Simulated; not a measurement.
Results of a calculation; reference values are marked as such.
Fr+, configuration [Rn].

Level of theory: non-relativistic Kohn-Sham, PBE, spin-unpolarised, spherical densities, point nucleus; relativity is left out, which matters for an element this heavy (a radial shooting solver on a logarithmic mesh with Libxc functionals).

Energy parts (hartree):
part                       energy
total                 -22479.5477
kinetic                22474.7029
electron-nucleus      -53378.4091
Hartree                 8822.2665
exchange-correlation    -398.1080

Orbitals (lengths in bohr, moments of r in powers of bohr):
| orbital | occ. | eigenvalue (hartree) | <r> | <1/r> | <r^4> |
|---|---|---|---|---|---|
| 1s | 2 | -3285.524 | 0.01739 | 86.44 | 4.108e-07 |
| 2s | 2 | -562.1830 | 0.07294 | 20.44 | 0.00006495 |
| 2p | 6 | -542.7136 | 0.06155 | 20.49 | 0.00004041 |
| 3s | 2 | -138.1981 | 0.1825 | 8.002 | 0.002132 |
| 3p | 6 | -128.8041 | 0.1733 | 7.963 | 0.001862 |
| 3d | 10 | -111.2632 | 0.1506 | 7.907 | 0.001206 |
| 4s | 2 | -33.08699 | 0.3940 | 3.575 | 0.04343 |
| 4p | 6 | -28.85398 | 0.3949 | 3.495 | 0.04543 |
| 4d | 10 | -20.99733 | 0.3944 | 3.333 | 0.04940 |
| 4f | 14 | -10.21717 | 0.3897 | 3.064 | 0.05827 |
| 5s | 2 | -6.69312 | 0.8397 | 1.600 | 0.8747 |
| 5p | 6 | -5.15330 | 0.8851 | 1.505 | 1.114 |
| 5d | 10 | -2.53642 | 1.021 | 1.283 | 2.188 |
| 6s | 2 | -1.01192 | 1.981 | 0.6452 | 28.23 |
| 6p | 6 | -0.63698 | 2.292 | 0.5536 | 53.68 |

The highest occupied level is 6p at -17.333 eV. Virial ratio -V/T = 2.00022.

Run time: the run behind this needed 0.19 s of wall time on one thread (processor not recorded).
